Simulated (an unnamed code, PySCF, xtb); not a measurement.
Pulling on the O5–H6 bond in BFH4O (SMILES BF.O) (multiplicity 1 held, fragments rigid). Energies count from the point at 0.968 Å.
Geometry at that point (charge 0, multiplicity 1):
```xyz
7

B     -0.69712     0.24215     0.15348
H     -0.93346     0.39115     1.32104
H     -1.54977    -0.17853    -0.57953
F      0.15679     1.16837    -0.40105
O      0.34633    -1.19622     0.24625
H      1.12414    -0.97129     0.77640
H      0.66294    -1.39760    -0.64585
```

R- and RO- levels are restricted; in cc, def2 and unpolarised 6-31G sets they are followed outwards from rest. U- levels take the lowest unrestricted solution at each point, which mixes spins at long bonds. Active spaces are followed from a long bond inwards. Levels need not reach the same state.

Correlated levels freeze the cores. Rows in 6-31G* carry no dispersion term and start afresh at each structure (6-31G* with six Cartesian d functions).

Run with the unnamed code; PySCF for 6-31G* rows; xtb for the GFN methods. Values without a source in brackets are computed. The GFN methods have no spin term and hold the electronic entropy of 300 K.

Energies in kcal/mol.

```tsv
R (Å)	GFN2-xTB	U-HF/6-31G*	R-wB97X-V/cc-pVTZ	R-CCSD/cc-pVTZ	FIC-MRCISD+Q on CASSCF(4,3)/cc-pVTZ
0.774	32.3	32.9	34.7	33.9	34.0
0.871	5.8	5.3	6.6	6.2	6.2
0.968	0.0	0.0	0.0	0.0	0.0
1.065	3.8	6.4	4.8	5.1	5.0
1.161	12.1	18.6	15.3	15.7	15.5
1.307	27.8	41.4	35.4	35.8	35.4
1.452	44.2	64.0	56.5	56.4	55.5
1.694	68.5	81.5	88.6	86.3	84.2
1.936	86.3	86.6	115.1	108.6	103.9
2.226	100.4	88.0	139.7	125.9	116.8
2.613	111.1	88.1	162.8	137.5	123.1
3.097	116.9	88.1	181.4	143.1	124.9
```

Doubts at one or more of the structures used: a spin-contaminated determinant (U-HF/6-31G*); a restricted determinant that unrestricted orbitals would lower (R-wB97X-V/cc-pVTZ, R-CCSD/cc-pVTZ); other coupled-cluster roots lie near (R-CCSD/cc-pVTZ); T1 above 0.05 (R-CCSD/cc-pVTZ); active orbitals that take no part (FIC-MRCISD+Q on CASSCF(4,3)/cc-pVTZ).
